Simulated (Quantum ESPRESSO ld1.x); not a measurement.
Results of a calculation; reference values are marked as such.
Species: Ra3+. Configuration: [Hg] 6p5 (the NIST ground configuration).

Level of theory: non-relativistic Kohn-Sham, PBE, spin-unpolarised, spherical densities, point nucleus; relativity is left out, which matters for an element this heavy (ld1.x of Quantum ESPRESSO 7.5).

Energy parts (Ry):
| part | energy |
|---|---|
| total | -46192.870 |
| kinetic | 46183.161 |
| electron-nucleus | -109511.647 |
| Hartree | 17944.709 |
| exchange-correlation | -809.093 |

Orbitals (lengths in bohr, moments of r in powers of bohr; <r^-3> diverges for s and p1/2):
orbital	occ.	eigenvalue (Ry)	<1/r>	<r^4>	<r^-3>	<r>
1s	2	-6731.42	87.44	3.923e-07	-	0.01719
2s	2	-1156.48	20.69	0.00006189	-	0.07207
2p	6	-1117.00	20.73	0.00003847	24480	0.06081
3s	2	-287.110	8.109	0.002023	-	0.1801
3p	6	-268.008	8.070	0.001765	5479	0.1711
3d	10	-232.337	8.016	0.001140	991.2	0.1485
4s	2	-70.8668	3.633	0.04079	-	0.3880
4p	6	-62.2174	3.553	0.04252	1376	0.3885
4d	10	-46.1492	3.393	0.04581	226.2	0.3873
4f	14	-24.0581	3.132	0.05235	55.91	0.3805
5s	2	-15.9973	1.640	0.7931	-	0.8203
5p	6	-12.8038	1.547	0.9956	303.4	0.8620
5d	10	-7.33307	1.334	1.834	39.72	0.9826
6s	2	-3.69325	0.6983	19.93	-	1.837
6p	5	-2.82231	0.6210	31.73	49.52	2.051

The highest occupied level is 6p at -38.400 eV. Virial ratio -V/T = 2.00021. Summed over all electrons, <r^2> = 54.50 bohr^2, which gives a Langevin (diamagnetic) susceptibility term of -43.2 x 10^-6 cm^3/mol. For comparison, the ionisation energy in NIST's Atomic Spectra Database is 41 eV (theoretical). In exact Kohn-Sham theory the highest level is minus the ionisation energy, but local and semilocal functionals leave it too shallow, through self-interaction and a potential that decays too fast; potentials with the right tail come closer.

Beside tabulated values, note that spin-unpolarised runs miss the spin-polarisation part of the exchange energy of open shells.

The calculation behind this took 0.64 s of wall time on one thread (processor not recorded).
